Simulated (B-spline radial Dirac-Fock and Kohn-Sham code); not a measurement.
Scattering functions of Rn³⁰⁺

System: the Rn³⁰⁺ ion, 1s2 2s2 2p6 3s2 3p6 3d10 4s2 4p6 4d10 4f10.

Method: Dirac-Fock orbitals of the configuration average with a finite nucleus. Computed with a B-spline atomic structure program. f₀ is the Fourier transform of the spherical electron density, S the Waller-Hartree incoherent function, and s = sin θ/λ.

```tsv
s (Å⁻¹)	f₀	S
0	56.000	0.000
0.05	55.909	0.066
0.1	55.637	0.262
0.15	55.188	0.585
0.2	54.569	1.028
0.25	53.789	1.582
0.3	52.858	2.236
0.35	51.789	2.979
0.4	50.596	3.797
0.45	49.296	4.678
0.5	47.904	5.608
0.6	44.912	7.568
0.7	41.755	9.588
0.8	38.558	11.598
0.9	35.429	13.553
1	32.458	15.424
1.1	29.708	17.201
1.2	27.220	18.884
1.4	23.088	21.993
1.6	20.019	24.817
1.8	17.809	27.404
2	16.204	29.773
2.5	13.477	34.742
3	11.276	38.445
3.5	9.274	41.206
4	7.636	43.348
5	5.640	46.509
6	4.702	48.729
```

f₀ starts at the number of electrons, 56, and has fallen to half at s ≈ 1.17 Å⁻¹. The sum of ⟨r²⟩ over the electrons is 4.948 bohr².
